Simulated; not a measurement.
Basis-set extrapolation for C2H5NSi (`NC#C[SiH3]`) (PBE0-D4/def2-TZVP geometry, frozen core). Multiplicity 1, RHF reference.

```csv
,def2-TZVPP,def2-QZVPP
HF,-422.035201,-422.049995
MP2 correlation,-0.635359,-0.679117
CCSD(T) correlation,-0.697555,not run
```

Energies in hartree. Use E(X) = E(∞) + A·exp(−7.88·√X) for Hartree–Fock and E(X) = E(∞) + B·X^(−2.97) for correlation, with X = 3 and 4, and add CCSD(T) minus MP2 of the smaller set to the MP2 limit.

Task: What is the CCSD(T) energy at the basis-set limit?

Result: HF limit: -422.049995 + (-0.014794) × 0.13774 = -422.05203. MP2 limit: -0.679117 + (-0.043758) × 0.74074 = -0.71153. Higher-order term: -0.697555 − (-0.635359) = -0.06220. Total: -422.82576 hartree, 244.2 kJ/mol below CCSD(T)/def2-TZVPP.

Wall-clock times of runs on this molecule (9 atoms): PBE0-D4/def2-TZVPP single point, 2.8 s; PBE0-D4/def2-TZVP vibrational analysis, 2 min. They ran on 2 threads of Arm Neoverse V1. The hosts were shared with other jobs. The program was a development build.
